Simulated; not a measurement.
Intended: ClCs, singlet, geometry from GFN2-xTB (such geometries of metal compounds can be far from the true shape) (core potentials on Cs), SVWN5/def2-SVP.

The input:
Input:
```yaml
crystal:
  periodic: [false, false, false]
  atoms:
    - {symbol: Cs, position_ang: [-0.00000000, -0.00000000, -1.28547227]}
    - {symbol: Cl, position_ang: [0.00000000, 0.00000000, 4.15888089]}
basis:
  gaussian:
    orbitals: def2-SVP
hamiltonian:
  xc: {name: SVWN5}
```

Output, abridged:

```
Functional definition: SVWN5
449 factors; their error is unknown
mean field evaluation 1: about -13022.1911 eV, gradient 2.4e1 eV
mean field evaluation 2: about -12811.9231 eV, gradient 8.6e1 eV
mean field evaluation 4: about -13004.8332 eV, gradient 3.6e1 eV
mean field evaluation 8: about -13023.7112 eV, gradient 1.0e1 eV
mean field evaluation 16: about -13024.3421 eV, gradient 2.7e-2 eV
mean field evaluation 32: about -12935.8706 eV, gradient 6.2e1 eV
mean field -13024.34210301 eV, -478.6357440696 hartree, gradient 4.0e-6 eV, S^2 0.000000; 1 other end points of the search recorded, 0 dependent functions left out
reference -13024.34215931 eV, -478.6357461386 hartree; 13, 13 occupied and 29, 29 virtual orbitals, 449 factors
Total energy: -13024.34215931 eV, -478.6357461386 hartree
```

**Question.** Find the mistake and give the fix.

**Answer.** Coordinates in bohr were typed under position_ang. The run ends without an error, but with the wrong result: -478.63575 Eh against -478.72982 Eh for the correct input (59.03 kcal/mol). Mend: convert them to ångström.
Input:
```diff
   atoms:
-    - {symbol: Cs, position_ang: [-0.00000000, -0.00000000, -1.28547227]}
-    - {symbol: Cl, position_ang: [0.00000000, 0.00000000, 4.15888089]}
+    - {symbol: Cs, position_ang: [-0.00000000, -0.00000000, -0.68024263]}
+    - {symbol: Cl, position_ang: [0.00000000, 0.00000000, 2.20078499]}
 basis:
```
